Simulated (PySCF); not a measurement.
Protons, H atoms and electrons added to or taken from C=CC#N. All species are isolated molecules in the gas phase. One relaxed conformer stands for each flexible species; it need not be the lowest. Strings in code marks are SMILES.

Quantity: electronic energy of isomers of C3H2N, doublet states, relative to `C=[C]C#N`, in eV.

Case: `[H]/[C]=C/C#N`. Geometry of `C(=[C]\[H])/C#N` (neutral, multiplicity 2, Å):

```xyz
6

C     -1.1281    -0.4901    -0.1750
C     -0.0892     0.2812     0.0588
C      1.2557    -0.1783     0.0323
N      2.3623    -0.5142     0.0200
H     -2.2004    -0.3791    -0.2115
H     -0.2220     1.3420     0.2908
```

Problem. Estimate the electronic energy of isomers of C3H2N, doublet states, relative to `C=[C]C#N` that B3LYP/6-311+G** // r2SCAN-D4/def2-TZVP (PySCF) returns for this input.

Solution. 0.46 eV.
